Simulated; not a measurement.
Program: an electronic-structure code.

input.yaml

```yaml
crystal:
  periodic: [false, false, false]
  atoms:
    - { symbol: Al, position_ang: [0.051704, -0.140111, 0.307259] }
    - { symbol: F, position_ang: [0.250876, -1.479692, 1.428648] }
    - { symbol: Cl, position_ang: [1.820114, 0.623828, -0.532792] }
    - { symbol: O, position_ang: [-1.421879, -0.013396, -0.555106] }
    - { symbol: H, position_ang: [-2.228747, -0.414126, -0.217456] }
    - { symbol: Cl, position_ang: [-0.133567, 0.576797, 2.562946] }
magnetization:
  spin_polarized: true
  initial_magnetization: 1
basis:
  gaussian: { orbitals: cc-pVDZ }
hamiltonian:
  xc: pbe0
  dispersion: d4
neb:
  order_check: false
  images: 0
  f_tol: 0.05
  max_iterations: 8
  final_atoms:
    - { symbol: Al, position_ang: [0.01267615, 0.04175403, 0.33465889] }
    - { symbol: F, position_ang: [-0.27405229, 0.99612292, 1.78297295] }
    - { symbol: Cl, position_ang: [1.88766656, 0.29729682, -0.58031835] }
    - { symbol: O, position_ang: [-1.33320773, -0.42765718, -0.61481827] }
    - { symbol: H, position_ang: [-2.2130935, -0.49123498, -0.23127781] }
    - { symbol: Cl, position_ang: [0.25851181, -1.26298161, 2.30228159] }
  initial_path:
    images:
      - { positions_ang: [[0.051704, -0.140111, 0.307259], [0.250876, -1.479692, 1.428648], [1.820114, 0.623828, -0.532792], [-1.421879, -0.013396, -0.555106], [-2.228747, -0.414126, -0.217456], [-0.133567, 0.576797, 2.562946]] }
      - { positions_ang: [[0.03721732, -0.09917444, 0.24810717], [0.20898992, -1.21427496, 1.53057886], [1.83064701, 0.5504612, -0.65634344], [-1.45534138, 0.01133241, -0.60985203], [-2.19598503, -0.48565927, -0.31455979], [-0.08702684, 0.39061506, 2.79556823]] }
      - { positions_ang: [[0.02273065, -0.05823788, 0.18895533], [0.16710385, -0.94885792, 1.63250972], [1.84118002, 0.4770944, -0.77989488], [-1.48880377, 0.03606082, -0.66459806], [-2.16322306, -0.55719254, -0.41166358], [-0.04048669, 0.20443312, 3.02819046]] }
      - { positions_ang: [[0.00824397, -0.01730131, 0.1298035], [0.12521777, -0.68344087, 1.73444058], [1.85171303, 0.40372759, -0.90344632], [-1.52226615, 0.06078923, -0.71934408], [-2.13046109, -0.6287258, -0.50876737], [0.00605347, 0.01825117, 3.26081269]] }
      - { positions_ang: [[-0.00624271, 0.02363525, 0.07065167], [0.0833317, -0.41802383, 1.83637143], [1.86224604, 0.33036079, -1.02699776], [-1.55572853, 0.08551763, -0.77409011], [-2.09769912, -0.70025907, -0.60587115], [0.05259362, -0.16793077, 3.49343492]] }
      - { positions_ang: [[-0.02072939, 0.06457181, 0.01149983], [0.04144562, -0.15260679, 1.93830229], [1.87277905, 0.25699399, -1.1505492], [-1.58919092, 0.11024604, -0.82883614], [-2.06493715, -0.77179234, -0.70297494], [0.09913378, -0.35411271, 3.72605715]] }
      - { positions_ang: [[-0.01404828, 0.06000825, 0.07613164], [-0.02165396, 0.07713915, 1.90723642], [1.87575655, 0.26505455, -1.03650303], [-1.53799428, 0.0026654, -0.78603257], [-2.09456842, -0.71568087, -0.60863552], [0.13100939, -0.53588649, 3.44130204]] }
      - { positions_ang: [[-0.00736717, 0.0554447, 0.14076346], [-0.08475354, 0.30688509, 1.87617056], [1.87873406, 0.27311512, -0.92245686], [-1.48679764, -0.10491525, -0.74322899], [-2.12419969, -0.6595694, -0.51429609], [0.16288499, -0.71766027, 3.15654693]] }
      - { positions_ang: [[-0.00068606, 0.05088114, 0.20539527], [-0.14785312, 0.53663104, 1.84510469], [1.88171156, 0.28117569, -0.80841069], [-1.43560101, -0.21249589, -0.70042542], [-2.15383096, -0.60345792, -0.41995666], [0.1947606, -0.89943405, 2.87179182]] }
      - { positions_ang: [[0.00599504, 0.04631759, 0.27002708], [-0.2109527, 0.76637698, 1.81403882], [1.88468906, 0.28923625, -0.69436452], [-1.38440437, -0.32007654, -0.65762184], [-2.18346223, -0.54734645, -0.32561724], [0.2266362, -1.08120783, 2.58703671]] }
      - { positions_ang: [[0.01267615, 0.04175403, 0.33465889], [-0.27405229, 0.99612292, 1.78297295], [1.88766656, 0.29729682, -0.58031835], [-1.33320773, -0.42765718, -0.61481827], [-2.2130935, -0.49123498, -0.23127781], [0.25851181, -1.26298161, 2.30228159]] }
```

Command:

```bash
$ dft run input.yaml --threads 4 --pin off --max-ram 5120MiB --backend cpu --events-out ev --progress --plain --runs-dir out
```

Task: Does this input run?

Result: The input was rejected before any iteration.

```
Error: 2 input errors — fix all and re-run
  1. invalid value for `neb.images`: must be ≥ 1; got 0
  2. invalid value for `neb.initial_path`: its number of entries is 11 where neb.images is 0 — a listed band holds both endpoints and every movable image in path order, neb.images + 2 = 2 entries, and is never re-spaced: set neb.images to 9, or list 2 entries
```

Timing: the PBE0-D4/cc-pVDZ path search behind this (6 atoms in its input) lasted 0.04 s of wall time on 4 threads of AMD EPYC 7B13 (Zen 3). The host was shared, and the program was a development build.
